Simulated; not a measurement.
```xyz
10

O     1.586    0.306   -0.649
C     0.522    0.153    0.252
C    -0.586   -0.864   -0.094
O    -1.648    0.140   -0.101
B    -0.726    1.122    0.094
F    -0.973    2.410    0.124
H     2.243   -0.372   -0.476
H     0.863    0.039    1.288
H    -0.806   -1.633    0.650
H    -0.473   -1.300   -1.088
```

Total charge 0; spin multiplicity 1.

**Question.** List the PBE/def2-TZVPP orbital energies in eV. (Best estimate.)

**Answer.** The program gave: Occupied: -660.39, -510.97, -510.67, -270.65, -270.28, -178.71, -30.44, -26.59, -25.87, -18.33, -15.86, -13.45, -13.25, -12.66, -12.04, -11.23, -10.84, -10.14, -9.69, -8.72, -7.75, -7.15, -6.56. Lowest empty: -1.02, 0.31, 0.47, 1.13, 1.38, 1.65, 2.43, 3.34.
